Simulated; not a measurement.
Input (CAM-B3LYP/def2-TZVPD):

Input:
```yaml
crystal:
  periodic: [false, false, false]
  atoms:
    - {symbol: In, position_ang: [0.00000000, 0.00000000, 0.00000000]}
    - {symbol: F, position_ang: [0.00000000, 0.00000000, 1.85519857]}
    - {symbol: F, position_ang: [-0.00000000, -0.00000000, -1.85519857]}
basis:
  gaussian:
    orbitals: def2-TZVPD
hamiltonian:
  xc: {name: CAM-B3LYP}
total_charge: 1
output: {forces: true}
```

End of the output:

```
integrals: 0.06 GiB planned
900 factors; their error is unknown
integrals: 0.09 GiB planned
249 factors; integrals over basis functions are off by at most 3.9e-5 eV
mean field: 0.55 GiB planned
mean field evaluation 1: about -10581.5653 eV, gradient 1.1e2 eV
mean field evaluation 2: about -10508.0033 eV, gradient 2.3e2 eV
mean field evaluation 4: about -10600.1675 eV, gradient 3.6e0 eV
mean field evaluation 8: about -10600.1904 eV, gradient 3.6e-2 eV
mean field evaluation 16: about -10600.2302 eV, gradient 1.9e-5 eV
mean field -10600.23022224 eV, -389.5512755732 hartree, gradient 1.9e-5 eV, S^2 0.000000; 0 other end points of the search recorded, 0 dependent functions left out
the calculation of the forces begins
reference -10600.23033231 eV, -389.5512796181 hartree; 19, 19 occupied and 117, 117 virtual orbitals, 900 factors
Total energy: -10600.23033231 eV, -389.5512796181 hartree
Atom 0 at     0.000000     0.000000     0.000000 Å, force     0.000000    -0.000000    -0.000000 eV/Å
Atom 1 at     0.000000     0.000000     1.855199 Å, force     0.000000     0.000000    -0.398590 eV/Å
Atom 2 at    -0.000000    -0.000000    -1.855199 Å, force    -0.000000     0.000000     0.398590 eV/Å
Dipole moment:     0.000000     0.000000    -0.000000 e Å
```
